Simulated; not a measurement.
Reactions of `C=C([SiH3])S`.

Isolated molecules relaxed with PBE0-D4/def2-TZVP; ΔE leaves out vibrations. CBS: MP2 limit from def2 TZ/QZ plus the TZ coupled-cluster correction, frozen cores. This one scheme is used for every species. def2 core potentials past Kr. For Ge, In outer-core shells are correlated without core-valence functions, which leaves a few kJ/mol of doubt a bond. Scalar relativity is left out up to krypton. Each species was taken in one conformer, which may not be the lowest.

Order these by ΔE at CCSD(T)/CBS, lowest first. (Estimate.)
A. `C=C([SiH3])S` → `C=CS[SiH3]`
B. `C=C([SiH3])S` → `C[SiH]1CS1`
C. `C=C([SiH3])S` → `C=CS` + `[SiH2]`
D. `C=C([SiH3])S` + `[CH3][In]([OH])[F]` → `[CH3][In]([F])[SiH3]` + `C=C(O)S`
E. `C=C([SiH3])S` + `[SiH3]Cl` → `C=C(S)[SiH2]Cl` + SiH₄
F. `C=C([SiH3])S` + `C[CH2][GeH]([F])[Cl]` → `C[CH2][GeH]([SiH3])[Cl]` + `C=C(F)S`
G. `C=C([SiH3])S` + CH₃OH → `C=C(S)OC` + SiH₄
H. `C=C([SiH3])S` → `C=C[SiH2]S`

B (-29.7 kcal/mol), H (-23.9 kcal/mol), A (-12.5 kcal/mol), E (-1.6 kcal/mol), G (+10.7 kcal/mol), D (+14.0 kcal/mol), F (+32.1 kcal/mol), C (+57.0 kcal/mol).

Largest T1 diagnostic: 0.016, for `[CH3][In]([OH])[F]`.

Wall-clock times of runs on species here: PBE0-D4/def2-TZVP vibrational analysis (13 runs), 0.9 s to 3.6 min each. They ran on 2 to 4 threads of various Arm Neoverse and Intel Xeon processors (where recorded). Some shared hosts; development build.
